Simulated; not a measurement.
Values are calculated unless marked as measured or tabulated.
All-electron atom: the curium ion Cm75+ in [Ar] 3d3. Code: a radial shooting solver on a logarithmic mesh with Libxc functionals. Model: non-relativistic Kohn-Sham, LB94 model potential, spin-polarised, spherical densities, point nucleus; open shells are filled with parallel spins first (spin-orbit coupling, left out, can overturn this in heavy ions); relativity is left out, which matters for an element this heavy.

Unscreened Slater integrals over Kohn-Sham orbitals (cm^-1). They are taken over the spin-up orbitals.

\begin{tabular}{lr}
integral & value \\ \hline
F0(3d,3d) & 1590800 \\
F2(3d,3d) & 829500 \\
F4(3d,3d) & 538350 \\
F0(3d,3p) & 1440200 \\
F2(3d,3p) & 684270 \\
G1(3d,3p) & 687960 \\
G3(3d,3p) & 471760 \\
F0(3d,3s) & 1384700 \\
G2(3d,3s) & 479490 \\
F0(3d,2p) & 1992800 \\
F2(3d,2p) & 649420 \\
G1(3d,2p) & 629630 \\
G3(3d,2p) & 365350 \\
F0(3p,3p) & 1353700 \\
F2(3p,3p) & 681400 \\
F0(3p,3s) & 1308100 \\
G1(3p,3s) & 827080 \\
F0(3p,2p) & 1782000 \\
F2(3p,2p) & 466310 \\
G0(3p,2p) & 180660 \\
G2(3p,2p) & 202520 \\
F0(3s,3s) & 1271700 \\
F0(3s,2p) & 1666000 \\
G1(3s,2p) & 173290 \\
F0(2p,2p) & 3629800 \\
F2(2p,2p) & 1744900 \\
\end{tabular}

Derived for the open shells (J is the average intra-shell exchange parameter used in DFT+U). 3d: Racah B = F2/49 - 5 F4/441 = 10820 cm^-1, C = 35 F4/441 = 42730 cm^-1, C/B = 3.95, F4/F2 = 0.649, J = (F2 + F4)/14 = 97700 cm^-1.

Run time: the run behind this took 0.13 s (wall time) on one thread (processor not recorded).
